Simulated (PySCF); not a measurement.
Finite-field polarisability of Ge⁺ (germanium, charge +1)

[Ar] 3d10 4s2 4p1, 2P determinant. All numbers are calculated (PySCF 2.14, no relativity, point nucleus, in dyall-av2z (16s12p8d, 92 functions)). Frozen: [Ar] 3d10. Energy changes in a uniform field (μhartree):

```
axis  F (au)        HF       MP2      CCSD   CCSD(T)
   x  0.0032  -101.781   -98.535   -96.395   -96.350
   x  0.0064  -407.166  -394.184  -385.628  -385.444
   y   0.003  -102.524  -100.038   -97.879   -97.828
   y   0.006  -410.396  -400.468  -391.832  -391.626
```

By symmetry the remaining axis equals x.

(1) Derive α along x at CCSD(T) from the two fields.

(2) And the mean polarisability at each level?

A double-zeta set is small for polarisabilities.

Results:

(1) With ΔE = −αF²/2 − γF⁴/24, α = −(16 ΔE(F) − ΔE(2F))/(6F²) = 18.82 bohr³.

(2) The components xx, yy, zz at CCSD(T) are 18.82, 21.73, 18.82, the third axis being equal by symmetry to one of the two computed. Means: HF 20.84, MP2 20.24, CCSD 19.80, CCSD(T) 19.79 bohr³.
